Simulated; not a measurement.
The numbers below are computed, except where a source is named.
Valence configurations of Lr2+ (all share [Rn]). Code: a radial shooting solver on a logarithmic mesh with Libxc functionals. Model: scalar-relativistic Kohn-Sham, LDA (Slater exchange, Perdew-Wang correlation), spin-unpolarised, spherical densities, point nucleus. Energies are relative to 5f14 7s1; eigenvalues in eV.

valence           E (eV)    e(5f)    e(6d)    e(7p)    e(7s)
5f14 7s1           0.000  -28.481        -        -  -18.654
5f14 7p1           6.952  -30.343        -  -12.752        -
5f13.5 6d1 7s0.5   8.059  -30.302  -16.163        -  -18.780
5f13 7s2          12.504  -35.593        -        -  -20.457
5f13 6d1 7s1      14.504  -33.795  -17.486        -  -19.657
5f13 7s1 7p1      20.194  -37.416        -  -13.751  -21.544
5f12 6d1 7s2      31.481  -41.058  -20.185        -  -21.314
5f12 6d3          34.500  -37.372  -17.833        -        -
5f12 6d2 7p1      40.604  -40.942  -20.378  -13.710        -
5f12 7s1 7p2      47.651  -46.577        -  -15.400  -24.183

NIST lists [Rn] 5f14 7s1 as the ground configuration; this level of theory agrees among the configurations tried. The energies are those of spherical spin-averaged densities, not of single terms.

Run times: 10 timed runs behind this took 0.24 to 0.3 s of wall time each (median 0.26 s), on one thread (processor not recorded).
